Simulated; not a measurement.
Reactions of C2H2ClFSn, SMILES `C#[C][SnH]([F])[Cl]`.

Isolated molecules relaxed with PBE0-D4/def2-TZVP; ΔE leaves out vibrations. CBS: MP2 limit from def2 TZ/QZ plus the TZ coupled-cluster correction, frozen cores. This one scheme is used for every species, atoms too. For atomizations the MP2-based limit and the directly extrapolated one differ by several kJ/mol either way, and by 10 to 25 for some Ge, Se and Sn compounds, so smaller differences from it don't rank the levels. DFT in def2-TZVPP. No spin–orbit coupling; open shells (•) take unrestricted orbitals. Spin–orbit coupling would lower the free atoms: a little for C, Cl, F; strongly for Sn. def2 core potentials past Kr. Bonds to Br, Sn are less sure, by a few kJ/mol each and by 10 to 20 or more in all where they break to atoms, as the def2 sets lack core-valence functions. Scalar relativity is left out up to krypton. Each species was taken in one conformer, which may not be the lowest.

```tsv
reaction	PBE-D4 (kJ/mol)
`C#[C][SnH]([F])[Cl]` → 2 C• + Cl• + F• + 2 H• + Sn•	2616
`C#[C][SnH]([F])[Cl]` + H₂ → `C#[C][SnH2][Cl]` + H–F	37
`C#[C][SnH]([F])[Cl]` → Cl• + `C#[C][SnH][F]`•	383
`C#[C][SnH]([F])[Cl]` → `[F][Sn][Cl]` + `C#C`	-56
`C#[C][SnH]([F])[Cl]` + `N[SiH2][SiH](N)Cl` → `C#[C][SnH2][F]` + `N[Si@@H](Cl)[Si@@H](N)Cl`	-32
`C#[C][SnH]([F])[Cl]` + `C#C[Si](C)(Cl)Cl` → `C#[C][SnH]([CH3])[F]` + `C#C[Si](Cl)(Cl)Cl`	15
`C#[C][SnH]([F])[Cl]` + NH₃ → `[NH2][SnH]([F])[Cl]` + `C#C`	4
`C#[C][SnH]([F])[Cl]` + `F[SiH2]C[SiH3]` → `C#[C][SnH2][Cl]` + `F[SiH2]C(F)[SiH3]`	180
`C#[C][SnH]([F])[Cl]` + HBr → `[F][SnH]([Cl])[Br]` + `C#C`	-89
`C#[C][SnH]([F])[Cl]` + H₂S → `[F][SnH]([SH])[Cl]` + `C#C`	-57
```

Q: Give the CCSD(T)/CBS values in the same order. (Best estimate.)

A: Computed: 2569, 35, 404, -32, -27, 14, 7, 197, -86, -49 kJ/mol.

Largest T1 diagnostic: 0.018, for `C#[C][SnH][F]`•.

Wall times of runs on species here (2 to 12 atoms): PBE-D4/def2-TZVPP single point (21 runs), 0.1 to 6 s each on 2 to 4 threads, plus one NVIDIA H100 GPU for one of the runs; PBE0-D4/def2-TZVP vibrational analysis (17 runs), 0.15 s to 3.4 min each on 2 to 4 threads. They ran on various AMD EPYC, Arm Neoverse and Intel Xeon processors (where recorded). Some hosts and some GPUs were shared, and the program was a development build.
